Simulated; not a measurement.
All-electron atom: Ne4+ in [He] 2s2 2p2.

All-electron calculation, Dirac Kohn-Sham, B86b exchange with PBE correlation, spin-unpolarised, spherical densities, finite nucleus; open shells are shared between the two j in proportion to 2j + 1; Fermi nuclear charge, rms radius 3.0055 fm. Program: a radial shooting solver on a logarithmic mesh with Libxc functionals.

Energy parts (eV):
| part | energy |
|---|---|
| total | -3284.858 |
| kinetic | 3288.465 |
| electron-nucleus | -7284.067 |
| Hartree | 970.562 |
| exchange-correlation | -259.818 |

Orbitals (lengths in bohr, moments of r in powers of bohr; r(max) is where P^2 peaks):
orbital      occ.  eigenvalue (eV)   <1/r>     <r>  r(max)  small-component weight
1s1/2           2        -953.0202   9.644  0.1575  0.1025                1.23e-03
2s1/2           2        -131.0758   1.914  0.7635  0.6300                1.93e-04
2p1/2    0.666667        -109.3958   1.829  0.7061  0.5376                1.79e-04
2p3/2     1.33333        -109.2196   1.825  0.7073  0.5386                1.78e-04
3s1/2           0         -41.4892  0.6847   2.078   1.909                5.48e-05

The highest occupied level is 2p3/2 at -109.22 eV. Summed over all electrons, <r^2> = 2.675 bohr^2, which gives a Langevin (diamagnetic) susceptibility term of -2.12 x 10^-6 cm^3/mol. The electron density at the nucleus is 662.6 e/bohr^3.

Cost: the run behind this took 0.04 s (wall time) on one thread of Arm Neoverse V2. The host was shared with other jobs.
